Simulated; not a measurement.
Species: At+. Configuration: [Hg] 6p4 (the NIST ground configuration). Method: Dirac Kohn-Sham, LDA (Slater exchange, Perdew-Wang correlation), spin-unpolarised, spherical densities, finite nucleus; open shells are shared between the two j in proportion to 2j + 1; Fermi nuclear charge, rms radius 5.5391 fm; computed with a radial shooting solver on a logarithmic mesh with Libxc functionals.

X-ray form factor f0, the Fourier transform of the density (f0(0) = 84):

sin(theta)/lambda (1/angstrom)  f0 (electrons)
0.05                                    82.862
0.1                                     79.856
0.15                                    75.857
0.2                                     71.626
0.25                                    67.555
0.3                                     63.759
0.4                                     56.949
0.5                                     51.048
0.6                                     45.982
0.8                                     37.965
1                                       31.850
1.25                                    25.821
1.5                                     21.278
2                                       15.942

Run time: the calculation behind this needed 0.12 s of wall time on one thread (processor not recorded).
